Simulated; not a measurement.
Results of a calculation; reference values are marked as such.
Species: the neptunium ion Np2+. Configuration: [Rn] 5f5 (the NIST ground configuration). Level of theory: Dirac Kohn-Sham, PBE, spin-unpolarised, spherical densities, point nucleus; open shells fill j = l - 1/2 first (a radial shooting solver on a logarithmic mesh with Libxc functionals).

Normalised radial functions P(r) = r R(r) (large component), r in bohr:

r	5d3/2	5f5/2
0.0009779	0.0001	0.0000
0.001315	0.0001	0.0000
0.001768	0.0003	0.0000
0.002377	0.0005	0.0000
0.003195	0.0010	0.0000
0.004296	0.0020	0.0000
0.005776	0.0039	0.0000
0.007765	0.0079	0.0001
0.01044	0.0158	0.0002
0.01392	0.0306	0.0005
0.01872	0.0592	0.0013
0.02517	0.1099	0.0034
0.03384	0.1922	0.0088
0.0455	0.3081	0.0217
0.06117	0.4337	0.0500
0.08224	0.4978	0.1054
0.1106	0.3860	0.1976
0.1487	0.0234	0.3180
0.1999	-0.4668	0.4172
0.2687	-0.7070	0.4036
0.3613	-0.3463	0.1970
0.4857	0.4833	-0.1849
0.6531	1.1623	-0.5960
0.878	1.2020	-0.8462
1.18	0.7568	-0.8552
1.587	0.3046	-0.6934
2.134	0.0754	-0.4720
2.869	0.0103	-0.2710
3.857	0.0007	-0.1280
5.186	0.0000	-0.0451

5d3/2: eigenvalue -117.76 eV, 2 radial nodes at r = 0.151, 0.413 bohr, <r> = 0.849 bohr, 90 % of the charge inside 1.24 bohr. 5f5/2: eigenvalue -14.390 eV, 1 radial node at r = 0.426 bohr, <r> = 1.45 bohr, 90 % of the charge inside 2.39 bohr.

Timing: the calculation behind this took 0.29 s of wall time on one thread (processor not recorded).
